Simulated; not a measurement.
A search over several starts for the lowest SCF solution of the cluster BC7 at the given spin, in a small basis.

```yaml
crystal:
  periodic: [false, false, false]
  atoms:
    - {symbol: B, position_ang: [1.033361, 0.382571, -0.993030]}
    - {symbol: C, position_ang: [-1.245827, 0.870633, 1.282661]}
    - {symbol: C, position_ang: [1.272205, -1.022553, -1.318569]}
    - {symbol: C, position_ang: [-0.337919, 1.408609, 0.423351]}
    - {symbol: C, position_ang: [-0.602271, -1.532707, 0.494652]}
    - {symbol: C, position_ang: [-1.052542, -0.414250, 1.009741]}
    - {symbol: C, position_ang: [0.358158, -1.345941, -0.439108]}
    - {symbol: C, position_ang: [0.574834, 1.653627, -0.459708]}
basis:
  gaussian: {orbitals: def2-SVP, initial_orbitals: start.molden}
magnetization: {spin_polarized: true, initial_magnetization: 1}
hamiltonian: {xc: pbe0, dispersion: d4}
output: {orbitals: {seedname: orbitals}}
```

The file start.molden holds the orbitals of an earlier run on this structure, at another level or in another basis.

```sh
$ dft run in.yaml --threads 4 --pin off --events-out ev --progress --plain --max-ram 4787MiB
```

It prints (some lines left out):

```
Functional definition: PBE0
1165 factors; integrals over basis functions are off by at most 8.3e-4 eV
mean field evaluation 1: about -7703.5686 eV, gradient 1.3e2 eV
mean field evaluation 2: about -7753.3096 eV, gradient 8.7e1 eV
mean field evaluation 4: about -7867.4560 eV, gradient 3.7e1 eV
mean field evaluation 8: about -7908.6557 eV, gradient 8.1e-1 eV
mean field evaluation 16: about -7904.2637 eV, gradient 2.9e1 eV
mean field evaluation 32: about -7909.0150 eV, gradient 1.5e-3 eV
mean field -7909.01498186 eV, -290.6509396605 hartree, gradient 2.7e-5 eV, S^2 0.789228; 1 other end points of the search recorded, 0 dependent functions left out
reference -7909.01500112 eV, -290.6509403681 hartree; 24, 23 occupied and 88, 89 virtual orbitals, 1165 factors
Total energy: -7909.26408540 eV, -290.6600940466 hartree
```

It took 3.4 s on 4 threads of Arm Neoverse V2 on a shared host.

The structure comes from a short search, and lower isomers may exist.
